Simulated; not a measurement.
A set of 12 reactions (hydrogenolysis), with CCSD(T)/CBS values in kJ/mol:

```tsv
reaction	ΔE
`CC#COC` + H₂ → `C#COC` + CH₄	-53.8
`[CH3][Al]([F])[GeH3]` + H₂ → `[F][AlH][GeH3]` + CH₄	-17.4
`FCC(F)(CF)CF` + H₂ → `FCC(F)CF` + `CF`	-37.5
`N[SiH2]N[SiH2]Cl` + H₂ → `[SiH3]N[SiH2]Cl` + NH₃	45.3
`O=C=[N][AlH][F]` + H₂ → `O=C=[N][AlH2]` + H–F	168.9
`[CH3][AlH][O][SiH2]C` + H₂ → `[CH3][AlH][O][SiH3]` + CH₄	-19.8
`CCCC(CC)CC` + H₂ → `CCCCCC` + `CC`	-55.0
`O=[CH][GaH][F]` + H₂ → `O=[CH][GaH2]` + H–F	76.8
`O[SiH2][SnH2][Cl]` + H₂ → `[SiH3][SnH2][Cl]` + H₂O	61.0
`BC(CF)N=C` + H₂ → `BCN=C` + `CF`	-47.7
`O=C[Se][GeH3]` + H₂ → `[GeH3][SeH]` + `C=O`	-7.9
`F[SiH2]BC[SiH3]` + H₂ → `B[SiH2]F` + `C[SiH3]`	6.1
```

Computed with an electronic-structure code on PBE0-D4/def2-TZVP structures; ΔE is electronic, products minus reactants. CBS: MP2 limit from def2 TZ/QZ plus the TZ coupled-cluster correction, frozen cores. This one scheme is used for every species. DFT in def2-TZVPP. B3LYP here is the variant with VWN-RPA as its local correlation; programs differ in this. def2 core potentials past Kr. For Ga, Ge, Se, Sn outer-core shells are correlated without core-valence functions, which leaves a few kJ/mol of doubt a bond. Scalar relativity is left out up to krypton. Each species was taken in one conformer, which may not be the lowest.

Give the mean, mean absolute and largest difference (level minus CCSD(T)/CBS, kJ/mol) for: PBE-D4, PBE0-D4, B3LYP-D4, ωB97X-V, PBE, PBE0, B3LYP, HF/def2-TZVPP, CCSD/def2-TZVPP, HF/def2-QZVPP, MP2/def2-QZVPP, SCS-MP2/def2-QZVPP, MP2/CBS(def2), CCSD/CBS(def2). (Estimate.)

The program gave:
```
             level   mean  mean absolute  largest
            PBE-D4    3.0            5.3     21.0
           PBE0-D4   -1.5            3.8     -8.1
          B3LYP-D4   -0.2            4.3      9.8
           ωB97X-V   -1.0            2.9      8.1
               PBE   -2.4            6.6    -14.5
              PBE0   -6.2            6.6    -15.8
             B3LYP   -8.7           10.3    -25.1
     HF/def2-TZVPP  -21.8           22.1    -41.6
   CCSD/def2-TZVPP   -5.8            6.0    -13.0
     HF/def2-QZVPP  -21.6           22.1    -42.2
    MP2/def2-QZVPP    5.1            5.1      8.9
SCS-MP2/def2-QZVPP   -0.3            3.1      7.6
     MP2/CBS(def2)    5.6            5.6     10.1
    CCSD/CBS(def2)   -4.7            4.7    -10.7
```

The largest T1 diagnostic in the set is 0.017, for `O=[CH][GaH2]` (customary mark 0.02).

CCSD(T)/CBS is a level of theory with its own doubt, and the functionals carry their triple-zeta basis error, so these figures describe this set and don't rank the functionals.

Wall times of runs on species here (2 to 26 atoms): PBE-D4/def2-TZVPP single point (33 runs), 0.1 to 16 s each on 2 to 6 threads, plus one NVIDIA H100 GPU for 3 of the runs; wB97X-V/def2-TZVPP single point (33 runs), 0.15 to 14 s each on 2 to 6 threads, plus one NVIDIA H100 GPU for 3 of the runs; MP2/def2-QZVPP single point (22 runs), 4.8 to 36 s each on 2 to 6 threads, plus one NVIDIA H100 GPU for 3 of the runs; PBE0-D4/def2-TZVP vibrational analysis (24 runs), 0.15 s to 3.6 min each on 2 to 4 threads, plus one NVIDIA H100 GPU for one of the runs. They ran on various AMD EPYC, Arm Neoverse and Intel Xeon processors (where recorded). Some hosts and some GPUs were shared, so the times are rough. The program was a development build.
